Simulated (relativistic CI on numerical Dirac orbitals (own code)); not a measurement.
Electric-dipole lines of Pa LXII

Method of calculation: Dirac-Coulomb-Breit CI, separate exchange-only KLI orbitals for each configuration, model QED, unscaled Slater integrals (own radial code, finite nucleus).

Configurations in the expansion (outside the closed core [Ar]): 3d¹⁰4s², 3d¹⁰4s4p, 3d¹⁰4p², 3d¹⁰4s4d, 3d¹⁰4s4f, 3d¹⁰4d², 3d¹⁰4p4d, 3d¹⁰4f², 3d¹⁰4p4f, 3d¹⁰4d4f, 3d¹⁰4s5s, 3d¹⁰4s5p, 3d¹⁰4s5d, 3d¹⁰4s5f, 3d¹⁰4s5g, 3d¹⁰4s6s, 3d¹⁰4s6p, 3d¹⁰4s6d, 3d¹⁰4s6f, 3d⁹4s²4p, 3d¹⁰4s7s, 3d⁹4s²4d, 3d⁹4s²4f, 3d⁹4s²5s, 3d⁹4s²5p, 3d⁹4s²5d. Double excitations out of closed p, d and f shells are left out; levels of such configurations are missing from the list, as are those of other unlisted configurations, and high levels can miss mixing partners. These lack a partner that the ground configuration has and come out too high: 3d⁹4s²4p, 3d⁹4s²4d, 3d⁹4s²4f, 3d⁹4s²5s, 3d⁹4s²5p.

| λ vac (nm) | Lower | Upper | A (s⁻¹) | gf | Branching (%) |
| --- | --- | --- | --- | --- | --- |
| 0.33210 | 3d¹⁰4s² ¹S0 [1] | 3d⁹4s²4f ¹P°1 [168] | 1.03e+15 | 5.13e+00 | 99.5 |
| 0.34697 | 3d¹⁰4s² ¹S0 [1] | 3d⁹4s²4f ³D°1 [160] | 6.15e+14 | 3.33e+00 | 99.5 |
| 0.80723 | 3d¹⁰4s4d ³D2 [10] | 3d¹⁰4s5f ³F°3 [96] | 3.54e+13 | 2.42e+00 | 87.3 |
| 0.83183 | 3d¹⁰4s4d ³D3 [11] | 3d¹⁰4s5f ³F°4 [97] | 4.06e+13 | 3.79e+00 | 99.3 |
| 0.83781 | 3d¹⁰4s4d ¹D2 [12] | 3d¹⁰4s5f ¹F°3 [98] | 3.77e+13 | 2.78e+00 | 92.6 |
| 0.93908 | 3d¹⁰4s4f ³F°3 [20] | 3d¹⁰4s5g ³G4 [100] | 6.72e+13 | 8.00e+00 | 90.5 |
| 0.93913 | 3d¹⁰4s4f ³F°2 [19] | 3d¹⁰4s5g ³G3 [99] | 6.77e+13 | 6.26e+00 | 91.4 |
| 0.94850 | 3d¹⁰4s4f ³F°4 [21] | 3d¹⁰4s5g ³G5 [101] | 7.32e+13 | 1.09e+01 | 99.6 |
| 0.95070 | 3d¹⁰4s4f ¹F°3 [22] | 3d¹⁰4s5g ¹G4 [102] | 6.75e+13 | 8.24e+00 | 91.7 |
| 2.3904 | 3d¹⁰4p² ¹D2 [8] | 3d¹⁰4p4d ³F°3 [30] | 2.80e+12 | 1.68e+00 | 40.9 |
| 2.3932 | 3d¹⁰4s4p ³P°1 [3] | 3d¹⁰4s4d ³D2 [10] | 5.03e+12 | 2.16e+00 | 99.3 |
| 2.3966 | 3d¹⁰4p² ³P0 [4] | 3d¹⁰4p4d ³D°1 [14] | 5.33e+12 | 1.38e+00 | 96.9 |
| 2.6969 | 3d¹⁰4s4p ³P°2 [5] | 3d¹⁰4p² ³P2 [17] | 2.78e+12 | 1.52e+00 | 48.1 |
| 2.7392 | 3d¹⁰4s² ¹S0 [1] | 3d¹⁰4s4p ¹P°1 [6] | 3.86e+12 | 1.30e+00 | 100.0 |
| 2.7703 | 3d¹⁰4s4d ³D2 [10] | 3d¹⁰4p4d ³F°3 [30] | 3.91e+12 | 3.15e+00 | 57.0 |
| 2.8381 | 3d¹⁰4s4d ³D3 [11] | 3d¹⁰4p4d ³F°4 [31] | 2.78e+12 | 3.02e+00 | 99.9 |
| 2.8389 | 3d¹⁰4s4p ¹P°1 [6] | 3d¹⁰4p² ³P2 [17] | 2.99e+12 | 1.81e+00 | 51.8 |
| 4.3807 | 3d¹⁰4p² ³P2 [17] | 3d¹⁰4p4d ³D°3 [33] | 1.49e+12 | 3.00e+00 | 35.5 |
| 4.3974 | 3d¹⁰4s4p ³P°2 [5] | 3d¹⁰4s4d ³D3 [11] | 8.16e+11 | 1.66e+00 | 100.0 |
| 4.6314 | 3d¹⁰4p4d ³D°3 [33] | 3d¹⁰4d² ³F4 [49] | 1.59e+12 | 4.61e+00 | 71.0 |

Terms are leading LS components. Brackets give the number of a level in order of energy, since labels repeat. The list gives strong lines, with weight on those to low levels, without lines whose two gauges differ by over a factor of 2.5, among the lowest 170 of 202 levels, so that lines to higher ones, which can be the strongest, are missing. Levels whose partners in the same complex of configurations lie outside the list can be far off, and so can their lines. Rates are taken at the computed energies, electric ones in the length gauge.

At this charge energies of transitions that change n are usually good to better than 1 %, and those within a shell (Δn = 0) to a few per cent.

LS names give the leading component of a level, which can be under half, so a name can repeat, a term be missing and a line seem to break the LS rules.

Timing: the run behind this took 1.7 s of wall time on one thread of Arm Neoverse V2. The host was shared with other jobs, which can slow a run.
